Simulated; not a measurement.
Reactions of `[OH][Ti]([OH])([F])[Cl]`.

Computed with an electronic-structure code on PBE0-D4/def2-TZVP structures; ΔE is electronic, products minus reactants. CBS: MP2 limit from def2 TZ/QZ plus the TZ coupled-cluster correction, frozen cores. This one scheme is used for every species. Functionals use def2-TZVPP. def2 core potentials past Kr. For Cd, I, In, Sn, Ti outer-core shells are correlated without core-valence functions, which leaves a few kJ/mol of doubt a bond. Scalar relativity is left out up to krypton. Each species was taken in one conformer, which may not be the lowest.

| reaction | r2SCAN-D4 (kcal/mol) | HF/CBS(def2) (kcal/mol) | CCSD(T)/CBS(def2) (kcal/mol) |
| --- | --- | --- | --- |
| `[OH][Ti]([OH])([F])[Cl]` + HI → `[OH][Ti]([OH])([F])[I]` + HCl | 2.0 | 3.9 | 0.9 |
| `[OH][Ti]([OH])([F])[Cl]` + `[CH3][In]([NH2])[Cl]` → `[NH2][Ti]([OH])([F])[Cl]` + `[CH3][In]([OH])[Cl]` | 9.1 | 9.8 | 8.1 |
| `[OH][Ti]([OH])([F])[Cl]` + `CC(C)[O][Cd][NH2]` → `[NH2][Ti]([OH])([F])[Cl]` + `CC(C)[O][Cd][OH]` | 10.6 | 8.7 | 8.9 |
| `[OH][Ti]([OH])([F])[Cl]` + `CC(F)CF` → `[CH3][Ti]([OH])([OH])[F]` + `FCC(F)Cl` | 50.0 | 51.2 | 47.6 |
| `[OH][Ti]([OH])([F])[Cl]` + `[NH2][Al]([F])[F]` → `[NH2][Ti]([OH])([OH])[F]` + `[F][Al]([F])[Cl]` | 8.1 | 6.7 | 6.2 |
| `[OH][Ti]([OH])([F])[Cl]` + CH₄ → `[CH3][Ti]([OH])([OH])[Cl]` + H–F | 50.7 | 50.1 | 43.8 |
| `[OH][Ti]([OH])([F])[Cl]` + `C[O][SnH]([CH3])[SH]` → `[OH][Ti]([F])([SH])[Cl]` + `C[O][SnH]([CH3])[OH]` | 17.7 | 20.8 | 17.4 |
| `[OH][Ti]([OH])([F])[Cl]` + `CC1=CC(C(F)(F)F)=[O+][Ti-]([CH3])([F])([F])[O]1` → `CC1=CC(C(F)(F)F)=[O+][Ti-]([OH])([OH])([F])[O]1` + `[CH3][Ti]([F])([F])[Cl]` | 2.4 | 4.2 | 2.4 |
| `[OH][Ti]([OH])([F])[Cl]` + `[OH][In]([OH])[Cl]` → `[OH][Ti]([OH])([Cl])[Cl]` + `[OH][In]([OH])[F]` | 18.7 | 21.9 | 17.2 |
| `[OH][Ti]([OH])([F])[Cl]` + `CC1=CC(C(F)(F)F)=[O+][Ti-]([F])([F])([F])[O]1` → `CC1=CC(C(F)(F)F)=[O+][Ti-]([OH])([F])([Cl])[O]1` + `[OH][Ti]([F])([F])[F]` | 0.8 | 3.0 | 1.0 |

Largest T1 diagnostic: 0.025, for `[OH][Ti]([F])([SH])[Cl]`, so its coupled-cluster energy is less sure.

Wall-clock times of runs on species here (2 to 21 atoms): PBE0-D4/def2-TZVPP single point (30 runs), 0.15 to 47 s each on 2 to 11 threads, plus one NVIDIA H100 GPU for 8 of the runs; PBE0-D4/def2-TZVP vibrational analysis (22 runs), 1.2 s to 2.6 min each on 2 to 4 threads, plus one NVIDIA H100 GPU for 2 of the runs. They ran on various AMD EPYC, Arm Neoverse and Intel Xeon processors (where recorded). Some hosts and some GPUs were shared, so the times are rough. The program was a development build.
